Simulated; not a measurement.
A set of 12 reactions (group exchange), with CCSD(T)/CBS values in kJ/mol:

```tsv
reaction	ΔE
`C[N](C)[In]([SH])[N](C)C` + `CCCC=O` → `C[N](C)[InH][SH]` + `CCCC(=O)N(C)C`	-47.5
`N/C(F)=C/[SiH3]` + `CO[Si](N)(O)O` → `CO[Si](N)(O)[SiH3]` + `N/C(F)=C\O`	222.2
`Cl[SiH2][SiH]1CC1` + `C#N` → `N#C[SiH2]Cl` + `C1C[SiH2]1`	-22.4
`CB[SiH](C)F` + `C=C(S)I` → `C=C(I)BC` + `C[SiH](F)S`	-178.4
`[OH][SnH]([Cl])[Cl]` + `CC(O)(F)C=N` → `[OH][Sn]([OH])([Cl])[Cl]` + `CC(F)C=N`	-58.8
`O[SiH2]BO[SiH3]` + `[SiH3][SnH3]` → `O[SiH2][SnH2][SiH3]` + `BO[SiH3]`	-54.8
`O[SiH2]CS` + `CCCO` → `O[SiH2]O` + `CCCCS`	-158.1
`C#[C][Zr]([OH])([OH])[Cl]` + `Cc1ccc(N(C)C)cc1` → `C#[C][Zr]([OH])([Cl])[N](C)C` + `Cc1ccc(O)cc1`	74.0
`BN=CO` + `CSC` → `BSC` + `C/N=C/O`	18.8
`C#CCCCCC` + `CCCCC` → `CCCCCCCCC` + `C#CC`	9.4
`CBNCF` + `O=CCS` → `CBCS` + `O=CNCF`	66.2
`[SiH3][Si]1(Cl)C=C1` + `CB[SiH3]` → `CB([SiH3])[SiH3]` + `Cl[SiH]1C=C1`	20.3
```

Isolated molecules relaxed with PBE0-D4/def2-TZVP; ΔE leaves out vibrations. CCSD(T)/CBS adds triple-zeta CCSD(T) − MP2 to the extrapolated MP2 energy (def2 sets, frozen cores). This one scheme is used for every species. Double bonds are as drawn, so ΔE can hold a change between cis and trans. DFT in def2-TZVPP. B3LYP here is the variant with VWN-RPA as its local correlation; programs differ in this. Elements past krypton have def2 core potentials. For I, In, Sn, Zr outer-core shells are correlated without core-valence functions, which leaves a few kJ/mol of doubt a bond. One conformer a species, not always the lowest. Close contacts that the SMILES don't draw, and that count in the energies: S···B 2.15 Å in `CBCS`.

(1) Give the mean, mean absolute and largest difference (level minus CCSD(T)/CBS, kJ/mol) for: PBE-D4, r2SCAN-D4, PBE0-D4, ωB97X-V, PBE, PBE0, B3LYP, HF/def2-TZVPP, MP2/def2-TZVPP, CCSD/def2-TZVPP, CCSD(T)/def2-TZVPP, HF/def2-QZVPP, MP2/CBS(def2), CCSD/CBS(def2). (Estimate.)

The largest T1 diagnostic in the set is 0.017, for `C#[C][Zr]([OH])([OH])[Cl]` (customary mark 0.02).

CCSD(T)/CBS is a level of theory with its own doubt, and the functionals carry their triple-zeta basis error, so these figures describe this set and don't rank the functionals.

Results:

(1) Computed: 
```tsv
level	mean	mean absolute	largest
PBE-D4	-1.2	12.4	-35.4
r2SCAN-D4	-1.3	6.4	-26.8
PBE0-D4	-0.7	9.1	-24.8
ωB97X-V	0.4	5.8	-17.1
PBE	-1.1	12.3	-34.5
PBE0	-0.7	9.0	-26.2
B3LYP	0.7	6.3	-17.1
HF/def2-TZVPP	2.3	10.1	25.3
MP2/def2-TZVPP	-1.0	4.0	14.9
CCSD/def2-TZVPP	0.5	3.1	7.1
CCSD(T)/def2-TZVPP	-0.3	2.8	6.6
HF/def2-QZVPP	2.3	10.3	27.1
MP2/CBS(def2)	-0.7	5.9	16.8
CCSD/CBS(def2)	0.8	1.7	5.0
```

Wall times of runs on species here (3 to 29 atoms): PBE0-D4/def2-TZVPP single point (48 runs), 0.3 to 13 s each on 2 to 4 threads, plus one NVIDIA H100 GPU for 12 of the runs; CCSD(T)/def2-QZVPP single point (2 runs), 3.6 to 8.5 s each on 2 threads, plus one NVIDIA H100 GPU for one of the runs; MP2/def2-QZVPP single point (45 runs), 3.4 to 45 s each on 2 to 4 threads, plus one NVIDIA H100 GPU for 12 of the runs; PBE0-D4/def2-TZVP vibrational analysis (27 runs), 3.6 s to 4.7 min each on 2 to 4 threads, plus one NVIDIA H100 GPU for 3 of the runs. They ran on various AMD EPYC, Arm Neoverse and Intel Xeon processors (where recorded). Some hosts and some GPUs were shared, so the times are rough. The program was a development build.
